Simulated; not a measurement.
Coupled-cluster diagnostics for GaH2(nPr) (C3H9Ga).

Geometry of the singlet (PBE0-D4/def2-SVP):

```xyz
13

Ga    2.363   -0.078    0.424
H     3.100    1.174    1.039
H     3.003   -1.505    0.625
C     0.636    0.122   -0.520
C    -0.566   -0.091    0.408
C    -1.907    0.051   -0.301
H     0.594   -0.605   -1.350
H     0.581    1.127   -0.974
H    -0.528    0.628    1.247
H    -0.511   -1.092    0.874
H    -2.000   -0.682   -1.118
H    -2.752   -0.104    0.389
H    -2.015    1.054   -0.744
```

Correlated methods freeze 12 core orbitals; core or outer-core shells of Ga are correlated, in sets that lack core-valence functions.

Estimate the CCSD(T) correlation energy, the shares of MP2 and (T), T1 and the reference's ⟨S²⟩ for: charge 0, singlet, own geometry in def2-TZVP; and the rough time on 4 threads of Arm Neoverse V2 on a shared host.


```csv
state,basis,correlation (eV),MP2 share (%),(T) share (%),T1,⟨S²⟩ (pure),wall time
"charge 0, singlet, own geometry",def2-TZVP,-22.294,90.8,3.7,0.011,0.00 (0.00),58 s
```
Customary marks for T1 are 0.02 (closed shells), 0.045 (open shells) and about 0.05 (3d metals). T1 stays under 0.02 throughout.
